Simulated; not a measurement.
Reaction (cleavage of the Si–Ga bond): `O[SiH]([GaH2])CF` + H–F → `O[SiH](F)CF` + `[GaH3]`

Gas-phase electronic energies from the program, PBE0-D4/def2-TZVP geometries. CCSD(T)/CBS is the MP2 limit (def2-TZVPP, def2-QZVPP) plus CCSD(T) − MP2 in def2-TZVPP, frozen cores. This one scheme is used for every species. DFT in def2-TZVPP. For Ga outer-core shells are correlated without core-valence functions, which leaves a few kJ/mol of doubt a bond. Scalar relativity is left out up to krypton. One conformer a species, not always the lowest.

`O[SiH]([GaH2])CF`:

Z-matrix (Å, degrees):
```
Si
Ga 1 2.409
C 1 1.915 2 90.1
O 1 1.656 2 115.0 3 -115.0
H 1 1.495 2 121.5 3 110.9
H 2 1.569 1 121.0 3 94.7
H 2 1.572 1 119.4 3 -83.7
F 3 1.429 1 104.7 2 -7.2
H 3 1.092 1 114.9 2 -123.8
H 3 1.092 1 114.5 2 108.7
H 4 0.958 1 117.4 2 -167.2
```

H–F:

Z-matrix (Å, degrees):
```
F
H 1 0.920
```

`O[SiH](F)CF`:

Cartesian coordinates in Å:
```
O 0.706 1.218 -1.175
Si 0.654 -0.250 -0.478
F 0.188 -1.363 -1.522
C -0.600 -0.229 0.929
F -1.709 0.516 0.518
H -0.126 1.688 -1.267
H 2.019 -0.597 -0.036
H -0.187 0.247 1.825
H -0.945 -1.230 1.206
```

`[GaH3]`:

Z-matrix (Å, degrees):
```
Ga
H 1 1.568
H 1 1.568 2 120.0
H 1 1.568 2 120.0 3 -179.9
```

Task: Is it downhill or uphill in electronic energy at CCSD(T)/CBS, and by how much? (Best estimate.)

Result: Computed: Downhill: ΔE = -34.0 kcal/mol.

Task: What do these levels give: revPBE-D4, revPBE, r2SCAN, CAM-B3LYP, MP2/def2-SVP, MP2/def2-QZVPP? (Best estimate.)

Result: Computed: revPBE-D4 -29.8, revPBE -31.7, r2SCAN -35.4, CAM-B3LYP -38.9, MP2/def2-SVP -34.4, MP2/def2-QZVPP -35.2 kcal/mol.

Task: What do rigid-rotor, harmonic-oscillator terms from PBE0-D4/def2-TZVP frequencies (298.15 K, 1 bar) make of the CCSD(T)/CBS value? (Estimate.)

Result: Computed: ΔZPE = -0.6 kcal/mol, ΔH = -35.4 kcal/mol, ΔS = -4 J/(mol·K), ΔG = -35.2 kcal/mol. Modes under 50 cm⁻¹ make the entropy rough.

Largest T1 diagnostic among the species: 0.013.

From PBE to PBE0 (25 % exact exchange), in def2-TZVPP and without D4, ΔE moves by −1.9 kcal/mol. At CCSD(T), def2-SVP lies +0.8 kcal/mol from the extrapolated value and def2-TZVPP −0.6 kcal/mol. The D4 term adds +2.2 kcal/mol with B3LYP and +1.2 kcal/mol with PBE0; it sums over pairs of atoms, weighted by their polarisabilities, and B3LYP, whose exchange is more repulsive, gets the larger term.

B3LYP here is the variant with VWN-RPA as its local correlation; programs differ in this.

Wall-clock times of runs on species here (2 to 11 atoms): revPBE-D4/def2-TZVPP single point (4 runs), 0.15 to 2.6 s each on 2 to 4 threads; PBE0-D4/def2-TZVPP single point (4 runs), 0.15 to 4.3 s each on 2 to 4 threads; CCSD(T)/def2-SVP single point (4 runs), 0.15 to 12 s each on 2 to 4 threads; PBE0-D4/def2-TZVP relaxation (4 runs), 0.76 to 83 s each on 2 to 4 threads; MP2/def2-QZVPP single point (2 runs), 15 to 30 s each on 4 threads; PBE0-D4/def2-TZVP vibrational analysis (4 runs), 1.2 s to 3.4 min each on 2 to 4 threads. They ran on Arm Neoverse V2 or Intel Xeon at 2.8 GHz (where recorded). Some hosts were shared, so the times are rough. The program was a development build.
